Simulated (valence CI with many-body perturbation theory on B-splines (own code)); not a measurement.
# E1 line list for Cn30+

Computed by configuration interaction combined with many-body perturbation theory (CI+MBPT): four valence electrons over a frozen Dirac-Fock core [Xe] 4f14 5d10, a basis of 8 s, 8 p, 9 d, 9 f, 6 g, 3 h, 2 i functions for each j, with the one-electron correlation potential Σ1 (screened to all orders), the two-electron term Σ2, the three-electron term Σ3, Breit, model QED; selected single and double excitations, second order for the rest, scaled by the run's own slope (own B-spline code, finite nucleus).

No measured spectrum was set against this ion. As an estimate, large intervals hold to a few tenths of a per cent, small ones and those within an open d or f shell to about a per cent. Core correlation moves these levels by up to 14000 cm⁻¹, and in measured spectra 5 to 20 % of such shifts remained as error; rates that hang on mixing are uncertain with them. The start configuration was taken from a lighter ion of the sequence.

Lines 101 to 150 of 186 in falling wavelength, among levels below 21.542 eV, chosen from the strongest by gf and those to the six lowest levels. Wavelengths and rates use the calculated energies. Electric multipoles are in the length gauge, E1 and E2 with the static RPA response of the core. Weak lines are less certain than strong ones. Lines between different terms over intervals too small for the method are left out, as are lines whose strength nearly cancels. Where a level lies close to another of its J and parity, the split of strength between their lines is uncertain. The highest levels of a list are the least certain.

Levels are named by their leading jj configuration (3d3/2^4 stands for four electrons in 3d with j = 3/2), which in mixed levels can hold well under half, so a name can repeat and another be missing. Letters in brackets count levels of one name in rising energy.

| λ vac (Å) | Upper | Lower | A (s⁻¹) | S (a.u.) with core polarisation | S without |
| --- | --- | --- | --- | --- | --- |
| 1488 | (5f5/2^2 5f7/2^2) J=5 [a] | (5f5/2^3 6s) J=5 | 5.37e+02 | 9.61e-06 | 1.41e-05 |
| 1486 | (5f5/2^2 5f7/2 6s) J=3 [a] | (5f5/2^3 5f7/2) J=3 [b] | 1.35e+04 | 1.53e-04 | 2.26e-04 |
| 1458 | (5f5/2^2 5f7/2 6s) J=2 [a] | (5f5/2^3 5f7/2) J=2 [a] | 8.17e+03 | 6.25e-05 | 9.15e-05 |
| 1440 | (5f5/2^2 5f7/2 6s) J=2 [a] | (5f5/2^3 5f7/2) J=3 [a] | 5.03e+03 | 3.71e-05 | 5.41e-05 |
| 1436 | (5f5/2^3 5f7/2) J=5 [c] | (5f5/2^3 6s) J=4 | 1.12e+02 | 1.81e-06 | 2.88e-06 |
| 1435 | (5f5/2^2 5f7/2 6s) J=4 [c] | (5f5/2^3 5f7/2) J=5 [b] | 4.11e+03 | 5.39e-05 | 7.81e-05 |
| 1416 | (5f5/2^3 6s) J=1 | (5f5/2^4) J=2 | 1.05e+05 | 4.41e-04 | 6.52e-04 |
| 1409 | (5f5/2^3 5f7/2) J=3 [c] | (5f5/2^3 6s) J=4 | 4.79e+01 | 4.62e-07 | 6.03e-07 |
| 1393 | (5f5/2^2 5f7/2 6s) J=1 | (5f5/2^3 5f7/2) J=2 [b] | 8.28e+03 | 3.32e-05 | 4.92e-05 |
| 1356 | (5f5/2^3 6s) J=5 | (5f5/2^4) J=4 | 1.03e+03 | 1.39e-05 | 2.03e-05 |
| 1349 | (5f5/2^2 5f7/2 6s) J=6 [a] | (5f5/2^3 5f7/2) J=5 [a] | 2.57e+00 | 4.05e-08 | 5.84e-08 |
| 1343 | (5f5/2^2 5f7/2 6s) J=7 [a] | (5f5/2^3 5f7/2) J=7 | 1.45e+03 | 2.61e-05 | 3.96e-05 |
| 1320 | (5f5/2^2 5f7/2 6s) J=4 [a] | (5f5/2^3 5f7/2) J=4 [a] | 1.83e+03 | 1.87e-05 | 2.82e-05 |
| 1319 | (5f5/2^3 6s) J=2 [a] | (5f5/2^4) J=2 | 9.41e+04 | 5.33e-04 | 7.90e-04 |
| 1311 | (5f5/2^2 5f7/2 6s) J=5 [a] | (5f5/2^3 5f7/2) J=5 [a] | 6.23e+01 | 7.61e-07 | 1.10e-06 |
| 1303 | (5f5/2^2 5f7/2^2) J=4 [a] | (5f5/2^3 6s) J=4 | 4.78e+03 | 4.70e-05 | 7.03e-05 |
| 1270 | (5f5/2^2 5f7/2^2) J=4 [b] | (5f5/2^3 6s) J=5 | 1.92e+03 | 1.75e-05 | 2.62e-05 |
| 1264 | (5f5/2^2 5f7/2 6s) J=7 [a] | (5f5/2^3 5f7/2) J=6 [a] | 4.66e+03 | 6.97e-05 | 1.03e-04 |
| 1255 | (5f5/2^2 5f7/2^2) J=5 [a] | (5f5/2^3 6s) J=4 | 8.42e+02 | 9.04e-06 | 1.35e-05 |
| 1254 | (5f5/2^2 5f7/2 6s) J=4 [b] | (5f5/2^3 5f7/2) J=3 [b] | 1.67e+03 | 1.46e-05 | 2.19e-05 |
| 1253 | (5f5/2^2 5f7/2 6s) J=2 [b] | (5f5/2^3 5f7/2) J=3 [b] | 1.15e+04 | 5.59e-05 | 8.26e-05 |
| 1252 | (5f5/2^2 5f7/2 6s) J=1 | (5f5/2^3 5f7/2) J=2 [a] | 4.18e+04 | 1.22e-04 | 1.77e-04 |
| 1242 | (5f5/2^2 5f7/2 6s) J=3 [a] | (5f5/2^3 5f7/2) J=4 [a] | 9.31e+03 | 6.17e-05 | 9.08e-05 |
| 1239 | (5f5/2^2 5f7/2 6s) J=6 [b] | (5f5/2^3 5f7/2) J=7 | 5.81e+03 | 7.10e-05 | 1.07e-04 |
| 1225 | (5f5/2^2 5f7/2^2) J=3 [a] | (5f5/2^3 6s) J=4 | 4.51e+01 | 2.87e-07 | 4.85e-07 |
| 1224 | (5f5/2^2 5f7/2 6s) J=5 [b] | (5f5/2^3 5f7/2) J=4 [a] | 5.07e+03 | 5.05e-05 | 7.25e-05 |
| 1222 | (5f5/2^2 5f7/2 6s) J=3 [b] | (5f5/2^3 5f7/2) J=3 [b] | 4.24e+04 | 2.67e-04 | 3.95e-04 |
| 1219 | (5f5/2^2 5f7/2 6s) J=2 [b] | (5f5/2^3 5f7/2) J=2 [a] | 7.27e+03 | 3.25e-05 | 4.93e-05 |
| 1217 | (5f5/2^2 5f7/2^2) J=5 [b] | (5f5/2^3 6s) J=5 | 8.66e+03 | 8.47e-05 | 1.27e-04 |
| 1207 | (5f5/2^2 5f7/2 6s) J=2 [b] | (5f5/2^3 5f7/2) J=3 [a] | 4.46e+04 | 1.94e-04 | 2.85e-04 |
| 1201 | (5f5/2^2 5f7/2 6s) J=3 [c] | (5f5/2^3 5f7/2) J=2 [b] | 4.63e+03 | 2.77e-05 | 4.17e-05 |
| 1193 | (5f5/2^2 5f7/2 6s) J=4 [c] | (5f5/2^3 5f7/2) J=3 [b] | 2.85e+04 | 2.15e-04 | 3.14e-04 |
| 1190 | (5f5/2^2 5f7/2^2) J=6 [b] | (5f5/2^3 6s) J=5 | 1.13e+03 | 1.22e-05 | 1.86e-05 |
| 1190 | (5f5/2^2 5f7/2 6s) J=3 [b] | (5f5/2^3 5f7/2) J=2 [a] | 1.57e+03 | 9.16e-06 | 1.31e-05 |
| 1178 | (5f5/2^2 5f7/2 6s) J=3 [b] | (5f5/2^3 5f7/2) J=3 [a] | 1.23e+04 | 6.92e-05 | 1.04e-04 |
| 1172 | (5f5/2^2 5f7/2 6s) J=6 [b] | (5f5/2^3 5f7/2) J=6 [a] | 3.74e+03 | 3.87e-05 | 5.80e-05 |
| 1162 | (5f5/2^2 5f7/2 6s) J=8 | (5f5/2^3 5f7/2) J=8 | 3.92e+04 | 5.16e-04 | 7.61e-04 |
| 1152 | (5f5/2^2 5f7/2 6s) J=2 [c] | (5f5/2^3 5f7/2) J=2 [b] | 2.17e+04 | 8.19e-05 | 1.20e-04 |
| 1151 | (5f5/2^2 5f7/2 6s) J=4 [c] | (5f5/2^3 5f7/2) J=3 [a] | 2.37e+04 | 1.60e-04 | 2.31e-04 |
| 1149 | (5f5/2^3 6s) J=2 [b] | (5f5/2^4) J=2 | 8.45e+03 | 3.16e-05 | 4.93e-05 |
| 1142 | (5f5/2^2 5f7/2 6s) J=1 | (5f5/2^3 5f7/2) J=1 [a] | 6.90e+03 | 1.52e-05 | 2.21e-05 |
| 1139 | (5f5/2^2 5f7/2^2) J=4 [c] | (5f5/2^3 6s) J=5 | 3.95e+03 | 2.59e-05 | 3.96e-05 |
| 1129 | (5f5/2^2 5f7/2 6s) J=4 [a] | (5f5/2^3 5f7/2) J=5 [a] | 3.06e+03 | 1.96e-05 | 2.86e-05 |
| 1122 | (5f5/2^2 5f7/2 6s) J=8 | (5f5/2^3 5f7/2) J=7 | 1.79e+04 | 2.12e-04 | 3.11e-04 |
| 1096 | (5f5/2^2 5f7/2^2) J=4 [b] | (5f5/2^3 6s) J=4 | 2.43e+03 | 1.42e-05 | 2.12e-05 |
| 1091 | (5f5/2^2 5f7/2^2) J=6 [c] | (5f5/2^3 6s) J=5 | 1.81e+03 | 1.51e-05 | 2.33e-05 |
| 1084 | (5f5/2^2 5f7/2 6s) J=3 [c] | (5f5/2^3 5f7/2) J=3 [a] | 2.00e+04 | 8.83e-05 | 1.29e-04 |
| 1083 | (5f5/2^2 5f7/2 6s) J=7 [b] | (5f5/2^3 5f7/2) J=8 | 5.14e+04 | 4.83e-04 | 7.15e-04 |
| 1079 | (5f5/2^2 5f7/2 6s) J=2 [c] | (5f5/2^3 5f7/2) J=3 [b] | 1.13e+05 | 3.51e-04 | 5.19e-04 |
| 1076 | (5f5/2^2 5f7/2 6s) J=4 [b] | (5f5/2^3 5f7/2) J=4 [a] | 5.50e+04 | 3.04e-04 | 4.49e-04 |

Timing: the calculation behind this took 6.7 min (wall time) on one thread of Intel Xeon at 2.3 GHz. The host was shared with other jobs, which can slow a run.
